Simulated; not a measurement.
## C2H3ClF2Si: structure from calculated spectroscopic constants

These gas-phase data were calculated for one isomer of C2H3ClF2Si at B3LYP/6-31G* (harmonic, unscaled wavenumbers; equilibrium rotational constants with average atomic masses):

```
rotational constants            : 3.006, 1.695, 1.507 GHz
all wavenumbers above 1500 cm⁻¹ : 3239, 3168, 3156, 1678
```

Candidates:

(1) `C=C[Si](F)(F)Cl`, a singlet
(2) `F[SiH](F)/C=C\Cl`, a singlet
(3) `F[SiH](F)/C=C/Cl`, a singlet

Which candidate do the data belong to?

Candidate (1). No mode falls between 2000 and 2380 cm⁻¹, where the Si–H stretch of (2), (3) would stand.

The same quantities for all candidates:

```tsv
	rotational constants (GHz)	wavenumbers above 1500 cm⁻¹	E above the lowest, B3LYP/6-31G* (kcal/mol)
(1)	3.006, 1.695, 1.507	3239, 3168, 3156, 1678	0.0
(2)	4.639, 1.151, 1.033	3224, 3153, 2345, 1650	37.0
(3)	5.945, 0.9047, 0.8301	3235, 3178, 2323, 1637	35.4
```

Each candidate is one conformer. Programs: an electronic-structure code.

Timing: 6 timed runs behind this (inputs of 9 atoms) needed 13 to 62 s of wall time each (median 40 s), on 2 threads of Intel Xeon 6975P-C (Granite Rapids). The hosts were shared with other jobs. The program was a development build.
